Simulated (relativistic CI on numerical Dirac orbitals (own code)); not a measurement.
Cubic crystal-field splitting of Th³⁺ by operator equivalents

Problem. Th³⁺ (5f) sits in a cubic field with the Wybourne parameters B⁴₀ = 4530 and B⁶₀ = 540 cm⁻¹. Find the levels of its ground J multiplet, neglecting the mixing with the other J.

Working.
1. One f electron has the ground level ²F5/2 with g_J = 6/7 and the Stevens factor β = 2/315. Rank 6 cannot act within J = 5/2.
2. Stevens form: B₄ = β B⁴₀/8 = 3.5952 cm⁻¹, in H = B₄(O₄⁰ + 5O₄⁴).
3. The eigenvalues of O₄⁰ + 5O₄⁴ for J = 5/2 are −240 (Γ7 doublet) and +120 (Γ8 quartet): E(Γ7) = -862.9, E(Γ8) = 431.4 cm⁻¹.
4. Order and energies above the lowest: Γ7 0.0, Γ8 1294.3 cm⁻¹. A Γ7 ground doublet has the isotropic |g| = 1.429.

Check. Diagonalising spin-orbit coupling (free-ion gap 3835 cm⁻¹, from a Dirac-Coulomb-Breit calculation) and field together in all 14 states gives Γ7 0.0, Γ8 1204.8 cm⁻¹, with |g| = 1.224. The other multiplet starts at 3808 cm⁻¹; the differences from the hand values come from J mixing and grow with the ratio of the field to that gap.
